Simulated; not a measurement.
Results of a calculation; reference values are marked as such.
The cerium ion Ce3+, 55 electrons, occupied as [Kr] 4d10 4f1 5s1 5p6 5d1 (not the ground configuration). Level of theory: scalar-relativistic Kohn-Sham, PBE, spin-polarised, spherical densities, finite nucleus; open shells are filled with parallel spins first (spin-orbit coupling, left out, can overturn this in heavy ions); Fermi nuclear charge, rms radius 4.8771 fm (a radial shooting solver on a logarithmic mesh with Libxc functionals).

Local quantities along the radius. ELF = 1/(1 + alpha^2) is the electron localisation function; alpha = (tau - tau_W)/tau_unif compares the Pauli kinetic energy density with that of the uniform gas (summed over spins). tau is taken from the large components.

| r (bohr) | ELF | alpha |
|---|---|---|
| 0.00154 | 0.999 | 0.02465 |
| 0.002054 | 0.999 | 0.02614 |
| 0.002739 | 0.999 | 0.02882 |
| 0.003653 | 0.999 | 0.03332 |
| 0.004834 | 0.998 | 0.04059 |
| 0.006447 | 0.997 | 0.05350 |
| 0.008599 | 0.994 | 0.07741 |
| 0.01147 | 0.984 | 0.1258 |
| 0.0153 | 0.948 | 0.2337 |
| 0.0204 | 0.806 | 0.4904 |
| 0.02721 | 0.491 | 1.018 |
| 0.03629 | 0.323 | 1.448 |
| 0.04841 | 0.467 | 1.069 |
| 0.06456 | 0.706 | 0.6450 |
| 0.08542 | 0.722 | 0.6205 |
| 0.1139 | 0.452 | 1.101 |
| 0.152 | 0.360 | 1.332 |
| 0.2027 | 0.666 | 0.7080 |
| 0.2703 | 0.736 | 0.5996 |
| 0.3605 | 0.294 | 1.551 |
| 0.4809 | 0.376 | 1.288 |
| 0.6414 | 0.762 | 0.5588 |
| 0.8554 | 0.561 | 0.8851 |
| 1.141 | 0.248 | 1.741 |
| 1.522 | 0.579 | 0.8519 |
| 2.013 | 0.672 | 0.6982 |
| 2.685 | 0.302 | 1.520 |
| 3.582 | 0.036 | 5.211 |
| 4.777 | 0.002 | 21.13 |
| 6.372 | 0.000 | 145.8 |

On this mesh the ELF has minima near r = 0.036, 0.13, 0.42, 1.1 bohr, which separate the shells, and maxima near 0.075 (0.75), 0.23 (0.75), 0.64 (0.76), 1.7 (0.69).

Timing: the calculation behind this took 0.21 s of wall time on one thread of Arm Neoverse V2. The host was shared with other jobs.
